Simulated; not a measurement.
A set of 12 reactions (ligand exchange), with CCSD(T)/CBS values in kJ/mol:

```
                                                                   reaction      ΔE
            `[F][Ge]([Cl])([Cl])[I]` + HCl → `[F][Ge]([Cl])([Cl])[Cl]` + HI    13.9
    `BCCBr` + `[SiH3][SiH2]N[SiH2]Cl` → `BN([SiH2][SiH3])[SiH2]Cl` + `CCBr`  -122.9
    `[AlH2][SiH2][SiH2][GaH2]` + CH₃NH₂ → `CN[SiH2][GaH2]` + `[AlH2][SiH3]`   -13.6
                        `[BH2][AlH][O]C` + CH₃SH → `[BH2][AlH][S]C` + CH₃OH    19.3
`[CH3][Al]([NH2])[SiH2][SiH3]` + NH₃ → `[NH2][Al]([NH2])[SiH2][SiH3]` + CH₄   -92.1
               `C[N](C)[Y]([OH])[OH]` + CH₃OH → `C[O][Y]([OH])[OH]` + `CNC`   -81.4
                               `P[SiH]1CN1` + `PBS` → `PBSP` + `C1N[SiH2]1`    22.1
          `[Cl][Ti]([Cl])([Cl])[I]` + HBr → `[Cl][Ti]([Cl])([Cl])[Br]` + HI    -5.1
              `C[SiH]([AlH2])O[SiH3]` + H₂S → `C[SiH](S)O[SiH3]` + `[AlH3]`   -85.8
          `C[CH](C)[In]([NH2])[NH2]` + HBr → `[NH2][In]([NH2])[Br]` + `CCC`  -171.5
             `[BH2][AlH][O]C` + `C[SiH](O)F` → `BO[SiH](C)F` + `C[O][AlH2]`  -169.9
       `C[CH2][SbH][SiH3]` + `OB(Cl)Cl` → `[SiH3]OB(Cl)Cl` + `C[CH2][SbH2]`   -53.2
```

Gas-phase electronic energies from the program, PBE0-D4/def2-TZVP geometries. CBS: MP2 limit from def2 TZ/QZ plus the TZ coupled-cluster correction, frozen cores. This one scheme is used for every species. DFT in def2-TZVPP. B3LYP here is the variant with VWN-RPA as its local correlation; programs differ in this. def2 core potentials past Kr. For Br, Ga, Ge, I, In, Sb, Ti, Y outer-core shells are correlated without core-valence functions, which leaves a few kJ/mol of doubt a bond. Scalar relativity is left out up to krypton. One conformer a species, not always the lowest.

Task: Give the mean, mean absolute and largest difference (level minus CCSD(T)/CBS, kJ/mol) for: PBE-D4, r2SCAN-D4, PBE0-D4, B3LYP-D4, ωB97X-V, PBE, r2SCAN, PBE0, HF/def2-TZVPP, CCSD/def2-TZVPP, HF/def2-QZVPP, SCS-MP2/def2-QZVPP, HF/CBS(def2), CCSD/CBS(def2). (An estimate is asked.)

Result: The calculation gave: 
```json
{"level": "PBE-D4", "mean": "5.2", "mean absolute": "6.5", "largest": "18.6"}
{"level": "r2SCAN-D4", "mean": "-0.7", "mean absolute": "3.2", "largest": "-9.8"}
{"level": "PBE0-D4", "mean": "2.6", "mean absolute": "5.5", "largest": "13.1"}
{"level": "B3LYP-D4", "mean": "-2.2", "mean absolute": "3.4", "largest": "-6.5"}
{"level": "ωB97X-V", "mean": "-2.3", "mean absolute": "3.8", "largest": "-8.0"}
{"level": "PBE", "mean": "4.7", "mean absolute": "7.0", "largest": "18.3"}
{"level": "r2SCAN", "mean": "-0.9", "mean absolute": "3.4", "largest": "-11.8"}
{"level": "PBE0", "mean": "2.1", "mean absolute": "6.4", "largest": "12.6"}
{"level": "HF/def2-TZVPP", "mean": "-12.4", "mean absolute": "15.0", "largest": "-45.0"}
{"level": "CCSD/def2-TZVPP", "mean": "-1.7", "mean absolute": "3.7", "largest": "-8.7"}
{"level": "HF/def2-QZVPP", "mean": "-12.7", "mean absolute": "15.6", "largest": "-43.7"}
{"level": "SCS-MP2/def2-QZVPP", "mean": "-3.3", "mean absolute": "5.0", "largest": "-10.1"}
{"level": "HF/CBS(def2)", "mean": "-12.7", "mean absolute": "15.7", "largest": "-43.6"}
{"level": "CCSD/CBS(def2)", "mean": "-1.4", "mean absolute": "2.4", "largest": "-5.1"}
```

The largest T1 diagnostic in the set is 0.024, for `[Cl][Ti]([Cl])([Cl])[I]` (customary mark 0.02).

CCSD(T)/CBS is a level of theory with its own doubt, and the functionals carry their triple-zeta basis error, so these figures describe this set and don't rank the functionals.

Wall-clock times of runs on species here (2 to 17 atoms): PBE-D4/def2-TZVPP single point (44 runs), 0.2 to 24 s each on 2 to 4 threads, plus one NVIDIA H100 GPU for 4 of the runs; B3LYP-D4/def2-TZVPP single point (44 runs), 0.25 to 16 s each on 2 to 4 threads, plus one NVIDIA H100 GPU for 4 of the runs; CCSD(T)/def2-QZVPP single point (11 runs), 0.95 to 87 s each on 2 to 4 threads, plus one NVIDIA H100 GPU for 2 of the runs; wB97X-V/def2-TZVPP single point (44 runs), 0.45 to 18 s each on 2 to 4 threads, plus one NVIDIA H100 GPU for 4 of the runs; PBE0-D4/def2-TZVP relaxation (44 runs), 0.6 s to 6.5 min each on 2 to 4 threads, plus one NVIDIA H100 GPU for 6 of the runs; PBE0-D4/def2-TZVP vibrational analysis (37 runs), 1.5 s to 6.3 min each on 2 to 4 threads, plus one NVIDIA H100 GPU for 3 of the runs. They ran on various AMD EPYC, Arm Neoverse and Intel Xeon processors (where recorded). Some hosts and some GPUs were shared with other jobs. The program was a development build.
